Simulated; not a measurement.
Born–Oppenheimer molecular dynamics of ClH₅OSi₂ (9 atoms, charge 0, multiplicity 1). It starts from a relaxed structure.

All numbers below come from RHF/def2-SVP.

```json
{
  "ensemble": "NVT, Langevin thermostat",
  "time step": "0.5 fs",
  "steps asked": "100",
  "set temperature": "300 K",
  "friction": "0.01 /fs",
  "seed": "620691"
}
```

First frame:

```xyz
9
Properties=species:S:1:pos:R:3
Si -0.074 0.023 -0.214
O -0.923 -0.137 1.160
Si -1.390 -0.437 2.711
H -2.443 -1.473 2.704
H -0.235 -0.911 3.501
H -1.923 0.804 3.306
Cl 1.947 -0.172 0.194
H -0.288 1.358 -0.787
H -0.440 -1.037 -1.163
```

Problem. What does the run give?

Solution. All steps were run.

```json
{
  "steps done": "100",
  "time covered": "50 fs",
  "mean temperature over the second half": "163 K",
  "spread of the potential energy over the second half": "4.9 meV per atom",
  "mean potential energy of the second half above the start": "17.4 meV per atom"
}
```

The mean temperature of the second half is 46 % below the set value. A run of 0.05 ps of so small a system gives no equilibrium averages.

Problem. What happens to the structure?

Solution. The same pairs are bonded in the first frame and the last. Pairs count as bonded within 1.25 times the sum of covalent radii (0.12 Å more for H–H). Another seed would give other details.

Problem. How do temperature and energy run in time?

Solution. 
```csv
time (fs),T (K),potential energy less start (eV)
0,267,0.000
2.5,170,0.103
5,155,0.119
7.5,161,0.119
10,86,0.233
12.5,142,0.184
15,165,0.156
17.5,131,0.218
20,185,0.124
22.5,141,0.150
25,112,0.182
27.5,195,0.094
30,214,0.116
32.5,206,0.137
35,220,0.098
37.5,133,0.180
40,109,0.185
42.5,159,0.167
45,86,0.246
47.5,169,0.177
50,198,0.161
```

Time of the run: 2.2 min on 1 thread of Arm Neoverse V2, on a shared host, peak memory 0.17 GiB.
